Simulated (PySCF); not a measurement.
Species: Pt(CS)4, C₄PtS₄ (singlet state).
Cartesian coordinates in Å at the PBE0-D3(BJ)/def2-SVP level; atoms count from 1:
```xyz
9
C4PtS4 angstrom
Pt     0.011   -0.008    0.000
C     -0.004   -0.013    1.936
S     -0.015   -0.016    3.481
C      1.838   -0.021   -0.639
S      3.295   -0.032   -1.150
C     -0.883    1.586   -0.639
S     -1.593    2.859   -1.151
C     -0.900   -1.582   -0.664
S     -1.617   -2.841   -1.200
```

Computed, not measured: TDDFT wB97X-D/def2-SVPD, vertical, gas phase, core orbitals frozen in the response, def2 core potentials past Kr (PySCF 2.14.0, density-fitted response routines). Spin–orbit coupling is left out.

Transition dipole moments from the ground state, in atomic units and in the frame of the coordinates above (overall signs are arbitrary), for the states with f of 0.002 or more among the lowest 9:

```
state  E (eV)     μx      μy      μz
   S7   3.637  0.184  -0.351  -0.431
   S8   3.639  0.245   0.449  -0.252
   S9   3.641  0.473  -0.105   0.290
```

**Question.** Work out the oscillator strengths.

**Answer.** f = (2/3) ΔE |μ|² with ΔE in hartree (27.2114 eV).

```
state  |μ|² (au)  |μ| (D)      f
   S7      0.342     1.49  0.031
   S8      0.324     1.45  0.029
   S9      0.319     1.44  0.028
```

**Question.** What is the point group, and which symmetry does each of these states have?

**Answer.** Td. From a totally symmetric ground state, an allowed state transforms like the component of the dipole operator along its μ. Every allowed level is T2, three states with equal energy: S7/S8/S9.

**Question.** How is the summed strength of these states shared among x, y and z?

**Answer.** (2/3) Σ ΔE μα² gives 0.028 for x, 0.030 for y and 0.030 for z, 0.088 in all.

**Question.** What peak molar absorption coefficient would the strongest computed level give as a lone Gaussian band 0.3 eV wide at half height?

**Answer.** ε(max) = 2.175×10⁸ f / FWHM, with the width in cm⁻¹. S7/S8/S9 (f summed): 2.175×10⁸ × 0.0879 / 2420 ≈ 7900 L mol⁻¹ cm⁻¹.

S7/S8/S9 coincide within about 0.01 eV; within a degenerate level the directions of the single components are arbitrary.

The vertical ionisation energy (ΔSCF) is 8.08 eV, 4.44 eV above S9.

Time and hardware: the TDDFT wB97X-D/def2-SVPD run behind this (9 atoms in its input) took 23 min on one thread of Intel Xeon at 2.5 GHz, with a peak memory of 1.3 GiB. The host was shared with other jobs, which can slow a run.
